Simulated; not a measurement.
Someone meant to run CCSD/STO-3G on C₃H₇O (SMILES [CH2]C(C)O), doublet, geometry from GFN2-xTB.

The input:
Input:
```yaml
crystal:
  periodic: [false, false, false]
  atoms:
    - {symbol: C, position_ang: [1.26825508, -0.68696850, 0.05427580]}
    - {symbol: C, position_ang: [0.07085415, 0.06768755, -0.35576841]}
    - {symbol: C, position_ang: [-1.22038065, -0.70514127, 0.01571359]}
    - {symbol: O, position_ang: [0.03577551, 1.37753649, 0.16253306]}
    - {symbol: H, position_ang: [1.92379626, -0.30713910, 0.81296565]}
    - {symbol: H, position_ang: [1.47618939, -1.64038176, -0.38728526]}
    - {symbol: H, position_ang: [0.06139987, 0.20309353, -1.44914062]}
    - {symbol: H, position_ang: [-2.08807624, -0.12715673, -0.29130831]}
    - {symbol: H, position_ang: [-1.26236100, -0.86377771, 1.09159501]}
    - {symbol: H, position_ang: [-1.23494149, -1.66895370, -0.48360641]}
    - {symbol: H, position_ang: [0.12541777, 1.33055682, 1.12118969]}
basis:
  gaussian:
    orbitals: STO-3G
magnetization: {spin_polarized: true, initial_magnetization: 1}
correlation: {method: "RI-MP2"}
```

It wrote (shortened):

```
Error: YAML parse error: error: line 19 column 23: unknown variant `RI-MP2`, expected one of mp2, rpa, ccsd, ccsd_t, bccd, bccd_t, ccsdt, ccsdt_q, ccsdt_q_b, ccsdtq, fci, sc_nevpt2, fic_nevpt4_sd, fic_mrcisd_q, fic_mrcisd_q_relaxed
  --> <input>:19:23
   |
17 |     orbitals: STO-3G
18 | magnetization: {spin_polarized: true, initial_magnetization: 1}
19 | correlation: {method: "RI-MP2"}
   |                       ^ unknown variant `RI-MP2`, expected one of mp2, rpa, ccsd, ccsd_t, bccd, bccd_t, ccsdt, ccsdt_q, ccsdt_q_b, ccsdtq, fci, sc_nevpt2, fic_nevpt4_sd, fic_mrcisd_q, fic_mrcisd_q_relaxed
```

Task: Why isn't this the intended calculation, and what should change?

Result: The input asks for RI-MP2, which is a different method from the intended CCSD and is also typed in another program's spelling. The program stops before any SCF cycle: `Error: YAML parse error: error: line 19 column 23: unknown variant 'RI-MP2', expected one of mp2, rpa, ccsd, ccsd_t, bccd, bccd_t, ccsdt, ccsdt_q, ccsdt_q_b, ccsdtq, fci, sc_nevpt2, fic_nevpt4_sd, fic_mrcisd_q, fic_mrcisd_q_relaxed`. Mend: ccsd.
```diff
 magnetization: {spin_polarized: true, initial_magnetization: 1}
-correlation: {method: "RI-MP2"}
+correlation: {method: ccsd}
```
The mended run converges to -190.29475 Eh.
